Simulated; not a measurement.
Results of a calculation; reference values are marked as such.
Fractional charge and spin in the 6p shell of fermium: the spin-up occupation runs from 2 to 3 and the spin-down occupation from 2 to 3; the fullest corner is Fm2+, [Hg] 5f(up 6, down 6) 6p(up 3, down 3). Code: a radial shooting solver on a logarithmic mesh with Libxc functionals. Model: scalar-relativistic Kohn-Sham, PBE, spin-polarised, spherical densities, point nucleus. Energy (eV) minus the two flat planes that join the four corners (they meet along the diagonal where the two added fractions sum to one electron); zero is where a piecewise linear energy would lie.

| down \ up | 2 | 2.25 | 2.5 | 2.75 | 3 |
|---|---|---|---|---|---|
| 2 | 0.000 | -1.213 | -1.613 | -1.206 | 0.000 |
| 2.25 | -1.213 | -1.563 | -1.109 | 0.143 | -1.151 |
| 2.5 | -1.613 | -1.109 | 0.190 | -1.058 | -1.529 |
| 2.75 | -1.206 | 0.143 | -1.058 | -1.483 | -1.141 |
| 3 | 0.000 | -1.151 | -1.529 | -1.141 | 0.000 |

Corners above the fullest one (they belong to Fm3+ and the next ion): (up 3, down 2) 45.631 eV, (up 2, down 3) 45.631 eV, (up 2, down 2) 104.60 eV. With half an added electron in each spin the energy lies 0.190 eV from the planes, and with half an added electron in spin up alone -1.613 eV. The planes are only a guide here: the flat-plane condition holds for ground states with one frontier orbital, while this shell lies below other occupied shells, so the corners above the fullest one are inner-hole states and not the ground states of those ions.

Timing: 15 timed runs behind this needed 0.42 to 0.46 s of wall time each (median 0.43 s), on one thread (processor not recorded).
